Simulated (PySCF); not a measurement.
Isomers of C2H13PSi3, one GFN2-xTB conformer each. Single-point energies are computed at PBE0/pcSseg-1 (PySCF, gas phase, no added dispersion term), electronic only.

| SMILES | GFN2-xTB relative energy (kJ/mol) |
| --- | --- |
| CC[Si@H]([SiH3])[SiH2]P | 97.7 |
| C[SiH2]P([SiH3])[SiH2]C | 0.0 |
| C[Si@]([SiH3])(P)C[SiH3] | 91.6 |

Conformers: `[CH3:1][CH2:2][Si@H:3]([SiH3:4])[SiH2:5][PH2:6]` with C1–C2–Si3–Si4 180°, C2–Si3–Si5–P6 157°, Si3–Si5–P6–H 70° and 162°; `[CH3:1][SiH2:2][P:3]([SiH3:4])[SiH2:5][CH3:6]` with C1–Si2–P3–Si4 -170°, Si2–P3–Si5–C6 -167°; `[CH3:1][Si@:2]([SiH3:3])([PH2:4])[CH2:5][SiH3:6]` with C1–Si2–P4–H 169° and 76°, C1–Si2–C5–Si6 -62°.

**Question.** What does PBE0/pcSseg-1 give for the same structures?

**Answer.** 
```json
{"SMILES": "C[SiH2]P([SiH3])[SiH2]C", "PBE0/pcSseg-1 E (Eh)": "-1293.24314", "PBE0/pcSseg-1 (kJ/mol)": "0.0", "GFN2-xTB (kJ/mol)": "0.0", "point group": "C1"}
{"SMILES": "C[Si@]([SiH3])(P)C[SiH3]", "PBE0/pcSseg-1 E (Eh)": "-1293.22060", "PBE0/pcSseg-1 (kJ/mol)": "59.2", "GFN2-xTB (kJ/mol)": "91.6", "point group": "C1"}
{"SMILES": "CC[Si@H]([SiH3])[SiH2]P", "PBE0/pcSseg-1 E (Eh)": "-1293.20426", "PBE0/pcSseg-1 (kJ/mol)": "102.1", "GFN2-xTB (kJ/mol)": "97.7", "point group": "C1"}
```

Both levels put the same isomer lowest; measured from each level's own lowest isomer, the values differ by up to 32.4 kJ/mol (C[Si@]([SiH3])(P)C[SiH3]: 91.6 against 59.2). As drawn, the highest has an Si–Si bond, which the lowest lacks.

**Question.** Which frontier levels, dipoles and rotational constants go with these structures?

**Answer.** 
```tsv
SMILES	HOMO (eV, PBE0/pcSseg-1)	LUMO (eV)	dipole (D)	A, B, C (MHz)
C[SiH2]P([SiH3])[SiH2]C	-6.93	0.01	0.98	1666, 1052, 708.0
C[Si@]([SiH3])(P)C[SiH3]	-7.23	-0.19	0.30	1505, 915.7, 732.0
CC[Si@H]([SiH3])[SiH2]P	-7.36	-0.58	1.63	1516, 929.2, 607.6
```

Run times: 3 timed runs behind this (PBE0/pcSseg-1 NMR shielding; inputs of 19 atoms) needed 36 to 77 s of wall time each, on one thread of Arm Neoverse N1 or Arm Neoverse V1 (where recorded). Some hosts were shared, so the times are rough.
